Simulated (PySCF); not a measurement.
Cards and structures have been mixed up. Pair them.

Structures:
1. `C=CC(C#N)C#N`
2. `CS(=O)(=O)c1ccsc1`
3. `c1(pc(C=O)ccp1)Cl`
4. `C(=C(\C=N/[H])[SiH2]Cl)/C#N`

Card P (geometry GFN2-xTB):
* Rotational constants A, B, C: 1.676, 0.792, 0.538 GHz
* Static isotropic polarisability (CAM-B3LYP/def2-SVPD): 126.0 au
* 13C chemical shifts (computed TMS as zero) by class (GIAO PBE0/pcSseg-1): 229.1 (1 C), 198.7 (1 C), 174.6 (1 C), 165.4 (1 C), 141.0 (1 C) ppm
* Lowest triplet excitation (Tamm–Dancoff) (TDA CAM-B3LYP/def2-SVPD): 2.48 eV
* Isotropic shieldings of nuclei other than C and H, by class (GIAO PBE0/pcSseg-1): -324 (1 O), 30 (1 P), 32 (1 P), 587 (1 Cl) ppm
* Dipole moment (CAM-B3LYP/def2-SVPD): 4.03 D
* Lowest singlet excitation (TDDFT CAM-B3LYP/def2-SVPD): 3.32 eV (373 nm, f = 0.004)

Card Q (geometry GFN2-xTB):
* Rotational constants A, B, C: 2.793, 0.772, 0.707 GHz
* Static isotropic polarisability (CAM-B3LYP/def2-SVPD): 99.5 au
* 13C chemical shifts (computed TMS as zero) by class (GIAO PBE0/pcSseg-1): 150.3 (1 C), 140.0 (1 C), 135.9 (1 C), 131.0 (1 C), 51.9 (1 C) ppm
* Lowest singlet excitation (TDDFT CAM-B3LYP/def2-SVPD): 5.77 eV (215 nm, f = 0.059)
* Lowest triplet excitation (Tamm–Dancoff) (TDA CAM-B3LYP/def2-SVPD): 3.85 eV
* HOMO energy (CAM-B3LYP/def2-SVPD): -9.02 eV

Card R (geometry GFN2-xTB):
* Rotational constants A, B, C: 1.484, 1.151, 0.728 GHz
* Static isotropic polarisability (PBE0/def2-SVPD): 98.6 au
* Point group: C1
* Lowest singlet excitation (TDDFT PBE0/def2-SVPD): 3.77 eV (329 nm, f = 0.002)
* Lowest triplet excitation (Tamm–Dancoff) (TDA PBE0/def2-SVPD): 2.97 eV

Card S (geometry GFN2-xTB):
* Rotational constants A, B, C: 2.970, 2.631, 1.488 GHz
* Static isotropic polarisability (CAM-B3LYP/def2-SVPD): 64.0 au
* Point group: Cs
* HOMO energy (CAM-B3LYP/def2-SVPD): -10.40 eV
* Core binding energies (ΔSCF SCAN, pcX-2 on the ionised atom, pcseg-1 elsewhere, spin-free X2C): C1s 291.5, C1s 291.9, C1s 292.9 (×2), C1s 294.1, N1s 405.8 (×2) eV

Species are written as SMILES; each is one conformer at its optimised geometry, gas phase, non-relativistic unless stated; the electronic structure was computed with PySCF and density fitting. NMR classes are plain means over equivalent atoms (diastereotopic ones count apart unless rotation or inversion swaps them), as if these changed places fast.

Q: Which card belongs to which structure?

A: P = 3, Q = 2, R = 4, S = 1. What ties each card to its structure:
- 1 (card S), C5H4N2, monoisotopic mass 92.0 u, 7 heavy atoms: core lines of C and N; an asymmetric top with C = 1.488 GHz, the highest such constant on the cards; polarisability 64.0 au for 48 electrons.
- 2 (card Q), C5H6O2S2, monoisotopic mass 162.0 u, 9 heavy atoms: 5 C in 5 classes; the least shielded carbon (150.3 ppm) is a substituted aromatic carbon; an asymmetric top with C = 0.707 GHz; polarisability 99.5 au for 84 electrons.
- 3 (card P), C5H3ClOP2, monoisotopic mass 175.9 u, 9 heavy atoms: 5 C in 5 classes; the least shielded carbon (229.1 ppm) is an aromatic C–Cl carbon; an asymmetric top with C = 0.538 GHz, the lowest such constant on the cards; polarisability 126.0 au for 88 electrons; dipole 4.03 D.
- 4 (card R), C4H5ClN2Si, monoisotopic mass 144.0 u, 8 heavy atoms: an asymmetric top with C = 0.728 GHz; polarisability 98.6 au for 74 electrons.

Run times: 7 timed runs behind this (inputs of 11 to 15 atoms) took 22 s to 2 min of wall time each (median 45 s), on one thread of Arm Neoverse N1 or Arm Neoverse V1 (where recorded). Among them: PBE0/pcSseg-1 NMR shielding (2 runs, 12 to 15 atoms), 33 to 34 s each; TDDFT CAM-B3LYP/def2-SVPD (3 runs, 11 to 15 atoms), 22 s to 2 min each; TDDFT PBE0/def2-SVPD (13 atoms), 70 s. Each time covers all that its run computed. Some hosts were shared with other jobs, which can slow a run.
